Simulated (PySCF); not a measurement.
This PySCF input asks for the NMR shieldings of `InChI=1S/C6H12GeS/c1-4-6(2)5-8-7-3/h1,6H,5,7H2,2-3H3/t6-/m1/s1`; the geometry comes from GFN2-xTB.

```python
import basis_set_exchange as bse
import numpy as np
from pyscf import gto, dft
from pyscf.prop import nmr

atoms = """
C    -0.526411   -0.239862   -2.133713
C    -1.020405    0.018560   -1.073628
C    -1.604024    0.289287    0.227522
C    -2.653274   -0.777427    0.558488
C    -0.517997    0.316080    1.303466
S     0.560931    1.793530    1.209221
Ge    2.102344    1.233753   -0.281865
C     2.542389   -0.691476   -0.213274
H    -0.121256   -0.455831   -3.078064
H    -2.083564    1.274784    0.194329
H    -2.188602   -1.759544    0.622576
H    -3.130439   -0.553446    1.509802
H    -3.415397   -0.807626   -0.216665
H    -0.977432    0.381050    2.289665
H     0.100618   -0.579760    1.258577
H     3.300675    2.069049    0.106761
H     1.722303    1.673613   -1.677217
H     2.773374   -0.994351    0.805380
H     1.717959   -1.294892   -0.583027
H     3.413057   -0.884814   -0.831370
"""
names = dict.fromkeys(["C", "S", "Ge", "H"], "pcSseg-1")
basis = {el: gto.basis.parse(bse.get_basis(n, elements=[el], fmt="nwchem")) for el, n in names.items()}
mol = gto.M(atom=atoms, basis=basis, charge=0, verbose=0)
mf = dft.RKS(mol, xc="PBE0")
mf.grids.level = 2
mf.grids.alignment = dft.numint.BLKSIZE   # the property module wants whole blocks of grid points
mf.conv_tol = 1e-9
mf.kernel()

calc = nmr.RKS(mf)   # GIAO
C = mf.mo_coeff
Co = C[:, mf.mo_occ > 0]
resp = mf.gen_response(singlet=True, hermi=2)
def vind(x):   # induced exchange potential for any number of trial vectors
    d = np.einsum("pi,xij,qj->xpq", C, 2 * x.reshape(-1, C.shape[1], Co.shape[1]), Co, optimize=True)
    return np.einsum("xpq,pi,qj->xij", resp(d - d.transpose(0, 2, 1)), C, Co, optimize=True).ravel()
mo1, _ = nmr.rhf.solve_mo1(calc, with_cphf=vind)
sigma = calc.kernel(mo1)
for i, s in enumerate(sigma):   # ppm
    w = np.linalg.eigvalsh((s + s.T) / 2)
    print("%2d %-2s iso %8.1f  s11 %8.1f  s22 %8.1f  s33 %8.1f" % (i, mol.atom_pure_symbol(i), w.mean(), *w))
```

Question: Give the expected output.

Answer: 
```
 0 C  iso    106.2  s11     30.6  s22     44.2  s33    243.9
 1 C  iso     91.3  s11    -10.9  s22     -3.9  s33    288.6
 2 C  iso    151.1  s11    139.3  s22    146.2  s33    167.9
 3 C  iso    162.7  s11    144.1  s22    156.6  s33    187.6
 4 C  iso    147.2  s11    122.1  s22    149.3  s33    170.1
 5 S  iso    639.5  s11    510.3  s22    561.4  s33    846.7
 6 Ge iso   1406.6  s11   1278.2  s22   1390.8  s33   1550.8
 7 C  iso    188.6  s11    179.8  s22    190.3  s33    195.7
 8 H  iso     30.2  s11     24.4  s22     26.4  s33     39.8
 9 H  iso     29.0  s11     25.5  s22     28.3  s33     33.2
10 H  iso     30.6  s11     26.8  s22     29.5  s33     35.6
11 H  iso     30.7  s11     26.0  s22     28.3  s33     37.8
12 H  iso     30.2  s11     25.6  s22     27.7  s33     37.4
13 H  iso     29.3  s11     22.0  s22     29.7  s33     36.1
14 H  iso     29.1  s11     24.2  s22     30.6  s33     32.6
15 H  iso     27.0  s11     19.9  s22     21.6  s33     39.7
16 H  iso     26.3  s11     19.3  s22     22.4  s33     37.2
17 H  iso     31.2  s11     26.4  s22     28.3  s33     38.9
18 H  iso     30.4  s11     24.3  s22     30.1  s33     36.7
19 H  iso     31.2  s11     26.1  s22     27.2  s33     40.3
```

These numbers come from an equivalent density-fitted implementation of the same equations, which agrees with the script to about 0.01 ppm for H and up to a few tenths of a ppm for heavy atoms, so last digits may differ.

Relativistic effects, spin–orbit coupling among them, are left out; they matter for Ge and for the light atoms bonded to it.

Size and cost of the density-fitted run: 227 basis functions, 59 s wall time on 1 thread of an Arm Neoverse V1, shared host; peak memory 1 GiB.
